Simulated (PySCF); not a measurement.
**Spin-orbit coupling and the first ionisation energy along the 6p block**

Two-component X2C-1e calculated with PySCF 2.14: MP2 on generalised Hartree-Fock spinors (GMP2), with spin-orbit coupling off and on (screened by Boettger's factors); no Breit or QED terms. Values in eV; the references (NIST) lie between the lowest levels. Elements whose determinants are no pure J levels are left out.

```tsv
element	configurations	spin-free	with spin-orbit	shift	reference
Tl (x2c-QZVPPall-2c, [Kr] 4d10 4f14 frozen)	[Xe] 4f14 5d10 6s2 6p1 → [Xe] 4f14 5d10 6s2	5.290	6.000	0.710	6.108
Pb (x2c-QZVPPall-2c, [Kr] 4d10 4f14 frozen)	[Xe] 4f14 5d10 6s2 6p2 → [Xe] 4f14 5d10 6s2 6p1	7.033	7.234	0.201	7.417
Bi (x2c-QZVPPall-2c, [Kr] 4d10 4f14 frozen)	[Xe] 4f14 5d10 6s2 6p3 → [Xe] 4f14 5d10 6s2 6p2	8.726	7.322	-1.405	7.286
Po (x2c-QZVPPall-2c, [Kr] 4d10 4f14 frozen)	[Xe] 4f14 5d10 6s2 6p4 → [Xe] 4f14 5d10 6s2 6p3	8.138	8.364	0.226	8.418
At (x2c-TZVPall-2c with one added diffuse shell each of s, p, d, f type, [Kr] 4d10 4f14 frozen)	[Xe] 4f14 5d10 6s2 6p5 → [Xe] 4f14 5d10 6s2 6p4	9.811	9.132	-0.679	9.318
Rn (x2c-QZVPPall-2c, [Kr] 4d10 4f14 frozen)	[Rn] → [Xe] 4f14 5d10 6s2 6p5	11.763	10.711	-1.052	10.748
```

The largest shift is at Bi, -1.405 eV, where spin-orbit coupling lowers the species with fewer electrons by more than the one with more (starting occupations 6p1/2^2 6p3/2^1 and 6p1/2^2).

What remains against the references is mostly the basis and correlation beyond MP2.
